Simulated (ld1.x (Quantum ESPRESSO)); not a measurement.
# Scattering properties, TM potential for francium

francium (Fr), norm-conserving Troullier–Martins (Kleinman–Bylander form), made with ld1.x (Quantum ESPRESSO) 7.5 (LDA (PZ), fully relativistic). Core [Xe] 4f14 5d10, reference 6s2 6p6 6d0 7s0 7p0 (charge +1). Waves: 6s (bound): rc 3.05 bohr; 6d (bound, empty): rc 1.20 bohr; 6p (bound): rc 2.90 bohr. Local part: the p channel. Core correction: a·sin(br)/r model core, default radius (core density twice the valence density).

Open shells are filled in proportion to 2j + 1 (rel_dist='average').

The phase is arctan(r·u′/u) with u = r·R(r), unwrapped; energies in Ry, scanned from -5 to 5 Ry. A pole is an energy at which the radial function vanishes at the test radius. The pseudo phase is shifted by a multiple of π to meet the all-electron one at the reference energy, and phase errors are pseudo minus all-electron; the curves can meet again beyond the range given. Levels narrower than the energy grid can be missing from the lists of poles. n/a: not evaluated, since a narrow level or a reset projector energy made the automatic matching unsafe.

Question: For each channel, where are the poles, and over which energies does the pseudopotential scatter like the atom?

Answer:

```tsv
channel	radius (bohr)	reference energy (Ry)	poles, all-electron	poles, pseudo	unbroken range about the reference energy with phases within 0.05 rad	phase error 1 Ry above the reference energy (rad)
s	3.29	-2.49	-2.38, 2.45	-2.38, 1.13	below -1.1	-0.020
p1/2	3.29	-1.55	-1.30, 3.44	-0.95, 3.03	not even at the reference energy	+0.091
p3/2	3.29	-1.20	-0.79, 4.17	-0.95, 3.03	not even at the reference energy	-0.061
d3/2	3.29	-0.31	0.93	0.95	n/a	n/a
d5/2	3.29	-0.30	-4.44, 1.04	-3.05, 1.07	-3.0 to 2.6	+0.005
```

A Bessel basis up to 400 Ry misses an occupied level by 0.48 Ry, so cutoffs and ghosts were not judged. The potential misses its own reference levels by up to 3.3 eV, so it is not fit for use. The 6d radius (1.20 bohr) lies inside the outermost node of the all-electron wave (1.28 bohr), which a nodeless pseudo-wave cannot match soundly.

Phases in the p1/2 channel:

```json
{"E (Ry)": "-5.00", "all-electron": "1.417", "pseudo": "1.417"}
{"E (Ry)": "-4.48", "all-electron": "1.405", "pseudo": "1.405"}
{"E (Ry)": "-3.96", "all-electron": "1.390", "pseudo": "1.390"}
{"E (Ry)": "-3.44", "all-electron": "1.368", "pseudo": "1.368"}
{"E (Ry)": "-2.92", "all-electron": "1.333", "pseudo": "1.336"}
{"E (Ry)": "-2.40", "all-electron": "1.263", "pseudo": "1.275"}
{"E (Ry)": "-1.88", "all-electron": "0.899", "pseudo": "1.092"}
{"E (Ry)": "-1.36", "all-electron": "-1.529", "pseudo": "-0.990"}
{"E (Ry)": "-0.84", "all-electron": "-1.732", "pseudo": "-1.619"}
{"E (Ry)": "-0.32", "all-electron": "-1.850", "pseudo": "-1.760"}
{"E (Ry)": "0.20", "all-electron": "-2.044", "pseudo": "-1.915"}
{"E (Ry)": "0.72", "all-electron": "-2.701", "pseudo": "-2.357"}
{"E (Ry)": "1.24", "all-electron": "-4.053", "pseudo": "-3.929"}
{"E (Ry)": "1.76", "all-electron": "-4.450", "pseudo": "-4.462"}
{"E (Ry)": "2.28", "all-electron": "-4.585", "pseudo": "-4.611"}
{"E (Ry)": "2.80", "all-electron": "-4.656", "pseudo": "-4.687"}
{"E (Ry)": "3.32", "all-electron": "-4.703", "pseudo": "-4.742"}
{"E (Ry)": "3.84", "all-electron": "-4.741", "pseudo": "-4.796"}
{"E (Ry)": "4.36", "all-electron": "-4.778", "pseudo": "-4.868"}
{"E (Ry)": "4.88", "all-electron": "-4.821", "pseudo": "-5.013"}
```

Cost: the calculation behind this took 3.1 s of wall time on one thread (processor not recorded).
